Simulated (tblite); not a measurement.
Parent: `[SiH3:1][CH2:2][CH2:3][c:4]1[n:5][cH:6][cH:7][o:8]1` with Si1–C2–C3–C4 -57°, C2–C3–C4–N5 -87°, C5H9NOSi.

Structures optimised with GFN2-xTB, isolated species. One conformer each, not checked by frequencies here.

```json
{"coordinate of the parent": "Si1–C2", "value": "1.906 Å"}
{"coordinate of the parent": "C2–C3", "value": "1.534 Å"}
{"coordinate of the parent": "C3–C4", "value": "1.482 Å"}
{"coordinate of the parent": "C4–N5", "value": "1.295 Å"}
{"coordinate of the parent": "N5–C6", "value": "1.366 Å"}
{"coordinate of the parent": "C6–C7", "value": "1.356 Å"}
{"coordinate of the parent": "C7–O8", "value": "1.352 Å"}
{"coordinate of the parent": "C4–O8", "value": "1.347 Å"}
{"coordinate of the parent": "Si1–C2–C3", "value": "113.3°"}
{"coordinate of the parent": "C2–C3–C4", "value": "110.5°"}
{"coordinate of the parent": "C3–C4–N5", "value": "127.3°"}
{"coordinate of the parent": "C3–C4–O8", "value": "119.4°"}
{"coordinate of the parent": "N5–C4–O8", "value": "113.3°"}
{"coordinate of the parent": "C4–N5–C6", "value": "105.3°"}
{"coordinate of the parent": "N5–C6–C7", "value": "108.6°"}
{"coordinate of the parent": "C6–C7–O8", "value": "107.9°"}
{"coordinate of the parent": "C4–O8–C7", "value": "105.0°"}
```

Task: How does the shared frame change in `[CH3:1][SiH2:2][CH2:3][CH2:4][c:5]1[n:6][cH:7][cH:8][o:9]1` with C1–Si2–C3–C4 -66°, Si2–C3–C4–C5 67°, C3–C4–C5–N6 -118°, C6H11NOSi? Atoms pair as Si1 = Si2, C2 = C3, C3 = C4, C4 = C5, N5 = N6, C6 = C7, C7 = C8, O8 = O9 (parent first).

Result: 
```
   parent   relative  value in the relative  change
   Si1–C2     Si2–C3                1.910 Å  +0.004
    C2–C3      C3–C4                1.533 Å  -0.001
    C3–C4      C4–C5                1.482 Å   0.000
    C4–N5      C5–N6                1.296 Å  +0.001
    N5–C6      N6–C7                1.366 Å   0.000
    C6–C7      C7–C8                1.356 Å   0.000
    C7–O8      C8–O9                1.352 Å   0.000
    C4–O8      C5–O9                1.346 Å  -0.001
Si1–C2–C3  Si2–C3–C4                 114.4°    +1.1
 C2–C3–C4   C3–C4–C5                 111.7°    +1.2
 C3–C4–N5   C4–C5–N6                 126.9°    -0.4
 C3–C4–O8   C4–C5–O9                 119.9°    +0.5
 N5–C4–O8   N6–C5–O9                 113.2°    -0.1
 C4–N5–C6   C5–N6–C7                 105.4°    +0.1
 N5–C6–C7   N6–C7–C8                 108.5°    -0.1
 C6–C7–O8   C7–C8–O9                 107.9°     0.0
 C4–O8–C7   C5–O9–C8                 105.0°     0.0
```

Of the parent's bonds, Si1–C2 changes most (+0.004 Å). Bonds of the relative outside the shared frame: C1–Si2 1.896 Å. Point group C1 → C1.

Task: How does the shared frame change in `[CH3:1][NH:2][SiH2:3][CH2:4][CH2:5][c:6]1[n:7][cH:8][cH:9][o:10]1` with C1–N2–Si3–C4 55°, N2–Si3–C4–C5 151°, Si3–C4–C5–C6 55°, C4–C5–C6–N7 92°, C6H12N2OSi? Atoms pair as Si1 = Si3, C2 = C4, C3 = C5, C4 = C6, N5 = N7, C6 = C8, C7 = C9, O8 = O10 (parent first).

Result: 
```tsv
parent	relative	value in the relative	change
Si1–C2	Si3–C4	1.906 Å	0.000
C2–C3	C4–C5	1.532 Å	-0.002
C3–C4	C5–C6	1.480 Å	-0.002
C4–N5	C6–N7	1.295 Å	0.000
N5–C6	N7–C8	1.367 Å	+0.001
C6–C7	C8–C9	1.356 Å	0.000
C7–O8	C9–O10	1.352 Å	0.000
C4–O8	C6–O10	1.346 Å	-0.001
Si1–C2–C3	Si3–C4–C5	112.3°	-1.0
C2–C3–C4	C4–C5–C6	109.9°	-0.6
C3–C4–N5	C5–C6–N7	127.4°	+0.1
C3–C4–O8	C5–C6–O10	119.3°	-0.1
N5–C4–O8	N7–C6–O10	113.3°	0.0
C4–N5–C6	C6–N7–C8	105.3°	0.0
N5–C6–C7	N7–C8–C9	108.5°	-0.1
C6–C7–O8	C8–C9–O10	107.9°	0.0
C4–O8–C7	C6–O10–C9	105.0°	0.0
```

No shared bond changes by more than 0.004 Å. Bonds of the relative outside the shared frame: C1–N2 1.445, N2–Si3 1.722 Å. Point group C1 → C1.

Task: How does the shared frame change in `[OH:1][C@H:2]([CH2:3][SiH3:4])[c:5]1[n:6][cH:7][cH:8][o:9]1` with H–O1–C2–C3 76°, O1–C2–C3–Si4 180°, O1–C2–C5–N6 35°, C5H9NO2Si? Atoms pair as Si1 = Si4, C2 = C3, C3 = C2, C4 = C5, N5 = N6, C6 = C7, C7 = C8, O8 = O9 (parent first).

Result: 
| parent | relative | value in the relative | change |
| --- | --- | --- | --- |
| Si1–C2 | Si4–C3 | 1.903 Å | -0.003 |
| C2–C3 | C3–C2 | 1.535 Å | +0.001 |
| C3–C4 | C2–C5 | 1.491 Å | +0.009 |
| C4–N5 | C5–N6 | 1.296 Å | +0.001 |
| N5–C6 | N6–C7 | 1.366 Å | 0.000 |
| C6–C7 | C7–C8 | 1.356 Å | 0.000 |
| C7–O8 | C8–O9 | 1.353 Å | +0.001 |
| C4–O8 | C5–O9 | 1.341 Å | -0.006 |
| Si1–C2–C3 | Si4–C3–C2 | 113.4° | +0.1 |
| C2–C3–C4 | C3–C2–C5 | 108.8° | -1.7 |
| C3–C4–N5 | C2–C5–N6 | 125.7° | -1.6 |
| C3–C4–O8 | C2–C5–O9 | 120.6° | +1.2 |
| N5–C4–O8 | N6–C5–O9 | 113.6° | +0.3 |
| C4–N5–C6 | C5–N6–C7 | 105.1° | -0.2 |
| N5–C6–C7 | N6–C7–C8 | 108.5° | -0.1 |
| C6–C7–O8 | C7–C8–O9 | 108.0° | +0.1 |
| C4–O8–C7 | C5–O9–C8 | 104.8° | -0.2 |

Of the parent's bonds, C3–C4 changes most (+0.009 Å). Bonds of the relative outside the shared frame: O1–C2 1.404 Å. Point group C1 → C1.

Task: How does the shared frame change in `[O:1]=[CH:2][c:3]1[cH:4][o:5][c:6]([CH2:7][CH2:8][SiH3:9])[n:10]1` with O1–C2–C3–C4 0°, O5–C6–C7–C8 71°, C6–C7–C8–Si9 56°, C6H9NO2Si? Atoms pair as Si1 = Si9, C2 = C8, C3 = C7, C4 = C6, N5 = N10, C6 = C3, C7 = C4, O8 = O5 (parent first).

Result: 
| parent | relative | value in the relative | change |
| --- | --- | --- | --- |
| Si1–C2 | Si9–C8 | 1.908 Å | +0.002 |
| C2–C3 | C8–C7 | 1.533 Å | -0.001 |
| C3–C4 | C7–C6 | 1.480 Å | -0.002 |
| C4–N5 | C6–N10 | 1.290 Å | -0.005 |
| N5–C6 | N10–C3 | 1.375 Å | +0.009 |
| C6–C7 | C3–C4 | 1.372 Å | +0.016 |
| C7–O8 | C4–O5 | 1.338 Å | -0.014 |
| C4–O8 | C6–O5 | 1.355 Å | +0.008 |
| Si1–C2–C3 | Si9–C8–C7 | 112.9° | -0.4 |
| C2–C3–C4 | C8–C7–C6 | 110.2° | -0.3 |
| C3–C4–N5 | C7–C6–N10 | 127.0° | -0.3 |
| C3–C4–O8 | C7–C6–O5 | 119.8° | +0.4 |
| N5–C4–O8 | N10–C6–O5 | 113.2° | -0.1 |
| C4–N5–C6 | C6–N10–C3 | 105.6° | +0.3 |
| N5–C6–C7 | N10–C3–C4 | 107.7° | -0.9 |
| C6–C7–O8 | C3–C4–O5 | 108.2° | +0.3 |
| C4–O8–C7 | C6–O5–C4 | 105.3° | +0.3 |

Of the parent's bonds, C6–C7 changes most (+0.016 Å). Bonds of the relative outside the shared frame: O1=C2 1.205, C2–C3 1.455 Å. Point group C1 → C1.

These are computed values.

Run times: 5 timed runs behind this (GFN2-xTB geometry optimisation; inputs of 17 to 22 atoms) took 0.56 to 1.2 s of wall time each (median 0.78 s), on one thread of various AMD EPYC and Arm Neoverse processors. The hosts were shared, so the times are rough.
